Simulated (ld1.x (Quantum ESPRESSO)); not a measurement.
Zn ultrasoft: all-electron and pseudo phase curves

| Item | Value |
| --- | --- |
| Element | zinc (Zn) |
| Generator | ld1.x (Quantum ESPRESSO) 7.5 |
| Type | ultrasoft |
| Functional | BLYP |
| Relativity | scalar-relativistic |
| Frozen core | [Ne] |
| Valence charge | 20 |
| Reference configuration | 3s2 3p6 3d10 4s0 4p0 (charge +2) |
| Partial waves | 3s (bound): rcut 0.90, rcutus 1.10 bohr; 4s (bound, empty): rcut 0.90, rcutus 1.10 bohr; 3p (bound): rcut 1.10, rcutus 1.25 bohr; 4p (bound, empty): rcut 1.10, rcutus 1.25 bohr; 3d (bound): rcut 1.35, rcutus 1.50 bohr; 3d channel at -1.15 Ry: rcut 1.35, rcutus 1.50 bohr |
| Local potential | all-electron potential smoothed inside 1.05 bohr (lloc = -1) |
| Core correction | a·sin(br)/r model core inside 0.60 bohr |
| Augmentation charge | PSQ, inside the norm-conserving radii |

The phase is arctan(r·u′/u) with u = r·R(r), unwrapped; energies in Ry, scanned from -13 to 5 Ry. A pole is an energy at which the radial function vanishes at the test radius. The pseudo phase is shifted by a multiple of π to meet the all-electron one at the reference energy, and phase errors are pseudo minus all-electron; the curves can meet again beyond the range given. Levels narrower than the energy grid can be missing from the lists of poles.

```csv
channel,radius (bohr),reference energy (Ry),"poles, all-electron","poles, pseudo",unbroken range about the reference energy with phases within 0.05 rad,phase error 1 Ry above the reference energy (rad)
s,1.66,-1.72,-10.91,-10.91,the whole range,+0.000
p,1.66,-1.18,-7.47,"-7.47, 4.29",below 0.5,-0.010
d,1.66,-2.27,-1.73,-1.73,the whole range,+0.000
```

The ghost test of this file was not conclusive. Its overlap operator is not positive definite in a basis up to 400 Ry (lowest eigenvalue p -0.09), so the file is unfit for use: the generalised eigenproblem breaks down once the basis is large enough, and its test numbers describe a broken file.

Phases in the s channel:

| E (Ry) | all-electron | pseudo |
| --- | --- | --- |
| -13.00 | 1.359 | 1.359 |
| -12.52 | 1.346 | 1.346 |
| -12.04 | 1.325 | 1.325 |
| -11.56 | 1.267 | 1.267 |
| -11.08 | -0.952 | -0.952 |
| -10.60 | -1.701 | -1.701 |
| -10.12 | -1.749 | -1.749 |
| -9.64 | -1.771 | -1.770 |
| -9.16 | -1.786 | -1.786 |
| -8.68 | -1.800 | -1.800 |
| -8.20 | -1.813 | -1.813 |
| -7.72 | -1.827 | -1.827 |
| -7.24 | -1.841 | -1.841 |
| -6.76 | -1.858 | -1.858 |
| -6.28 | -1.876 | -1.876 |
| -5.80 | -1.897 | -1.897 |
| -5.32 | -1.922 | -1.922 |
| -4.84 | -1.952 | -1.952 |
| -4.36 | -1.990 | -1.989 |
| -3.88 | -2.036 | -2.036 |
| -3.40 | -2.098 | -2.098 |
| -2.92 | -2.181 | -2.181 |
| -2.44 | -2.300 | -2.300 |
| -1.96 | -2.475 | -2.475 |
| -1.48 | -2.740 | -2.740 |
| -1.00 | -3.115 | -3.115 |
| -0.52 | -3.533 | -3.533 |
| -0.04 | -3.877 | -3.877 |
| 0.44 | -4.113 | -4.113 |
| 0.92 | -4.270 | -4.269 |
| 1.40 | -4.377 | -4.376 |
| 1.88 | -4.454 | -4.453 |
| 2.36 | -4.511 | -4.511 |
| 2.84 | -4.556 | -4.556 |
| 3.32 | -4.592 | -4.592 |
| 3.80 | -4.622 | -4.622 |
| 4.28 | -4.648 | -4.647 |
| 4.76 | -4.670 | -4.669 |

Timing: the calculation behind this took 2.7 s of wall time on one thread (processor not recorded).
